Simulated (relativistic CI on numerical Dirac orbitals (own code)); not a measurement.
# Electric-dipole lines of Bk24+

Calculated at this level of theory: Dirac-Coulomb-Breit CI, separate exchange-only KLI orbitals for each configuration, model QED, unscaled Slater integrals (own radial code, finite nucleus).

Configuration list (outside the closed core [Kr] 4d10 4f14): 5s²5p⁶5d⁵, 5s²5p⁶5d⁴5f, 5s²5p⁵5d⁶, 5s²5p⁶5d⁴6s, 5s²5p⁶5d⁴5g, 5s5p⁶5d⁶, 5s²5p⁵5d⁵5f, 5s²5p⁶5d⁴6p, 5s²5p⁶5d³5f6s, 5s²5p⁵5d⁵5g, 5s²5p⁶5d³6s6p, 5s5p⁶5d⁵5f, 5s²5p⁶5d⁴6d, 5s²5p⁶5d⁴7s, 5s²5p⁶5d³6s², 5s²5p⁶5d²5f6s², 5s²5p⁶5d²5g6s², 5s²5p⁵5d³5f6s², 5p⁶5d⁷, 5p⁵5d⁸, 5p⁵5d⁷5f. Double excitations out of closed p, d and f shells are left out; levels of such configurations are missing from the list, as are those of other unlisted configurations, and high levels can miss mixing partners. These lack a partner that the ground configuration has and come out too high: 5s²5p⁵5d⁵5g.

| λ vac (nm) | Lower | Upper | A (s⁻¹) | log gf | S velocity/length |
| --- | --- | --- | --- | --- | --- |
| 6.8021 | 5s²5p⁶5d⁵ ⁴P5/2 [1] | 5s²5p⁶5d⁴5f ²F°7/2 [325] | 6.77e+10 | -0.43 | 0.77 |
| 6.8623 | 5s²5p⁶5d⁵ ⁴P5/2 [1] | 5s²5p⁶5d⁴5f ⁴G°7/2 [305] | 1.37e+11 | -0.11 | 0.79 |
| 6.8923 | 5s²5p⁶5d⁵ ⁴P5/2 [1] | 5s²5p⁶5d⁴5f ²F°7/2 [301] | 1.37e+12 | 0.89 | 0.78 |
| 6.8924 | 5s²5p⁶5d⁵ ⁴P5/2 [1] | 5s²5p⁶5d⁴5f ²D°5/2 [300] | 2.39e+12 | 1.01 | 0.76 |
| 6.8988 | 5s²5p⁶5d⁵ ⁴P5/2 [1] | 5s²5p⁶5d⁴5f ⁴G°5/2 [298] | 1.22e+12 | 0.72 | 0.76 |
| 6.9052 | 5s²5p⁶5d⁵ ⁴P5/2 [1] | 5s²5p⁶5d⁴5f ⁴D°7/2 [297] | 7.49e+11 | 0.63 | 0.78 |
| 6.9144 | 5s²5p⁶5d⁵ ⁴P5/2 [1] | 5s²5p⁶5d⁴5f ⁴G°7/2 [296] | 8.11e+11 | 0.67 | 0.79 |
| 6.9159 | 5s²5p⁶5d⁵ ⁴P5/2 [1] | 5s²5p⁶5d⁴5f ⁴F°5/2 [295] | 1.16e+11 | -0.30 | 0.76 |
| 6.9345 | 5s²5p⁶5d⁵ ⁶S5/2 [2] | 5s²5p⁶5d⁴5f ⁴D°3/2 [392] | 3.53e+11 | 0.01 | 0.81 |
| 6.9398 | 5s²5p⁶5d⁵ ⁶S5/2 [2] | 5s²5p⁶5d⁴5f ²F°5/2 [390] | 7.35e+11 | 0.50 | 0.78 |
| 6.9439 | 5s²5p⁶5d⁵ ⁴P5/2 [1] | 5s²5p⁶5d⁴5f ²D°3/2 [288] | 4.98e+11 | 0.16 | 0.77 |
| 6.9470 | 5s²5p⁶5d⁵ ⁴P5/2 [1] | 5s²5p⁶5d⁴5f ⁴P°3/2 [285] | 2.68e+12 | 0.89 | 0.76 |
| 6.9585 | 5s²5p⁶5d⁵ ⁶S5/2 [2] | 5s²5p⁶5d⁴5f ⁶P°5/2 [383] | 1.93e+12 | 0.93 | 0.77 |
| 6.9612 | 5s²5p⁶5d⁵ ⁴P5/2 [1] | 5s²5p⁶5d⁴5f ²D°5/2 [279] | 8.35e+10 | -0.44 | 0.76 |
| 7.0930 | 5s²5p⁶5d⁵ ⁴P5/2 [1] | 5s²5p⁶5d⁴5f ²G°7/2 [243] | 1.31e+11 | -0.10 | 0.79 |
| 7.1163 | 5s²5p⁶5d⁵ ⁴P5/2 [1] | 5s²5p⁵5d⁶ ²F°7/2 [236] | 1.30e+11 | -0.10 | 0.77 |
| 7.1636 | 5s²5p⁶5d⁵ ⁶S5/2 [2] | 5s²5p⁶5d⁴5f ²G°7/2 [337] | 1.28e+11 | -0.10 | 0.76 |
| 7.2388 | 5s²5p⁶5d⁵ ²F7/2 [9] | 5s²5p⁶5d⁴5f ⁶P°5/2 [383] | 1.45e+11 | -0.17 | 0.71 |
| 7.4229 | 5s²5p⁶5d⁵ ⁶S5/2 [2] | 5s²5p⁶5d⁴5f ²D°5/2 [279] | 8.21e+10 | -0.39 | 0.76 |
| 7.5730 | 5s²5p⁶5d⁵ ⁶S5/2 [2] | 5s²5p⁶5d⁴5f ²G°7/2 [243] | 1.42e+11 | -0.01 | 0.76 |
| 7.5996 | 5s²5p⁶5d⁵ ⁶S5/2 [2] | 5s²5p⁵5d⁶ ²F°7/2 [236] | 1.69e+11 | 0.07 | 0.77 |
| 7.6807 | 5s²5p⁶5d⁵ ⁴D3/2 [4] | 5s²5p⁶5d⁴5f ²P°3/2 [257] | 2.62e+11 | -0.03 | 0.74 |
| 7.6812 | 5s²5p⁶5d⁵ ²H11/2 [5] | 5s²5p⁶5d⁴5f ²H°9/2 [258] | 1.76e+11 | 0.19 | 0.72 |
| 7.7373 | 5s²5p⁶5d⁵ ⁴G9/2 [6] | 5s²5p⁶5d⁴5f ²H°9/2 [258] | 6.83e+10 | -0.21 | 0.70 |
| 7.7428 | 5s²5p⁶5d⁵ ²F7/2 [9] | 5s²5p⁶5d⁴5f ²D°5/2 [279] | 1.81e+11 | -0.01 | 0.70 |
| 7.7438 | 5s²5p⁶5d⁵ ²H11/2 [5] | 5s²5p⁶5d⁴5f ²G°9/2 [245] | 2.08e+11 | 0.27 | 0.69 |
| 7.7483 | 5s²5p⁶5d⁵ ⁴G7/2 [3] | 5s²5p⁵5d⁶ ²F°7/2 [236] | 7.90e+10 | -0.24 | 0.72 |
| 7.7820 | 5s²5p⁶5d⁵ ²D5/2 [7] | 5s²5p⁶5d⁴5f ²P°3/2 [257] | 1.76e+11 | -0.20 | 0.71 |
| 7.8009 | 5s²5p⁶5d⁵ ⁴G9/2 [6] | 5s²5p⁶5d⁴5f ²G°9/2 [245] | 8.84e+10 | -0.09 | 0.70 |
| 7.8074 | 5s²5p⁶5d⁵ ⁶S5/2 [11] | 5s²5p⁶5d⁴5f ²G°7/2 [337] | 1.80e+11 | 0.12 | 0.79 |
| 7.8863 | 5s²5p⁶5d⁵ ²H9/2 [19] | 5s²5p⁶5d⁴5f ²F°7/2 [382] | 1.55e+11 | 0.06 | 0.69 |
| 7.9032 | 5s²5p⁶5d⁵ ⁴D7/2 [12] | 5s²5p⁶5d⁴5f ⁴F°9/2 [339] | 1.02e+11 | -0.02 | 0.79 |
| 7.9067 | 5s²5p⁶5d⁵ ⁴D7/2 [12] | 5s²5p⁶5d⁴5f ²G°7/2 [337] | 1.35e+11 | 0.00 | 0.74 |
| 7.9164 | 5s²5p⁶5d⁵ ²I11/2 [13] | 5s²5p⁶5d⁴5f ⁴F°9/2 [339] | 3.25e+11 | 0.48 | 0.75 |
| 7.9431 | 5s²5p⁶5d⁵ ⁴G9/2 [14] | 5s²5p⁶5d⁴5f ⁴F°9/2 [339] | 2.13e+11 | 0.30 | 0.72 |
| 7.9550 | 5s²5p⁶5d⁵ ²I11/2 [13] | 5s²5p⁶5d⁴5f ²H°11/2 [332] | 2.65e+11 | 0.48 | 0.74 |
| 8.0317 | 5s²5p⁶5d⁵ ²G7/2 [20] | 5s²5p⁶5d⁴5f ²F°5/2 [360] | 3.45e+11 | 0.30 | 0.71 |
| 8.0319 | 5s²5p⁶5d⁵ ²I13/2 [16] | 5s²5p⁶5d⁴5f ²H°11/2 [332] | 4.66e+11 | 0.73 | 0.75 |
| 8.2535 | 5s²5p⁶5d⁵ ²I11/2 [13] | 5s²5p⁶5d⁴5f ²G°9/2 [274] | 9.01e+10 | -0.04 | 0.86 |
| 8.3219 | 5s²5p⁶5d⁵ ⁴G9/2 [6] | 5s²5p⁶5d⁴5f ⁴I°11/2 [158] | 5.07e+10 | -0.20 | 0.77 |
| 8.3223 | 5s²5p⁶5d⁵ ²I13/2 [16] | 5s²5p⁶5d⁴5f ²L°15/2 [278] | 9.72e+10 | 0.21 | 0.81 |
| 8.4126 | 5s²5p⁶5d⁵ ²H11/2 [5] | 5s²5p⁶5d⁴5f ⁴L°13/2 [140] | 8.14e+10 | 0.08 | 0.79 |
| 8.5149 | 5s²5p⁶5d⁵ ⁴P5/2 [1] | 5s²5p⁶5d⁴5f ⁴G°7/2 [60] | 6.39e+10 | -0.26 | 0.79 |
| 8.5153 | 5s²5p⁶5d⁵ ²H11/2 [5] | 5s²5p⁶5d⁴5f ⁴H°11/2 [123] | 4.89e+10 | -0.20 | 0.80 |
| 9.1534 | 5s²5p⁶5d⁵ ⁴P5/2 [1] | 5s²5p⁵5d⁶ ²D°5/2 [43] | 4.81e+10 | -0.44 | 0.81 |

Terms are leading LS components. Brackets give the number of a level in order of energy, since labels repeat. The list gives strong lines, with weight on those to low levels, among the lowest 400 of 10734 levels, so that lines to higher ones, which can be the strongest, are missing. Levels whose partners in the same complex of configurations lie outside the list can be far off, and so can their lines. Rates are taken at the computed energies, electric ones in the length gauge. A velocity-to-length ratio far from 1 marks an uncertain rate.

At this charge energies of transitions that change n are usually good to better than 1 %, and those within a shell (Δn = 0) to a few per cent. Terms inside the open d or f shell come out 10 to 20 % too wide with unscaled integrals.

LS names give the leading component of a level, which can be under half, so a name can repeat, a term be missing and a line seem to break the LS rules.

The run behind this took 31 s (wall time) on one thread of Arm Neoverse N1. The host was shared, so the time is rough.
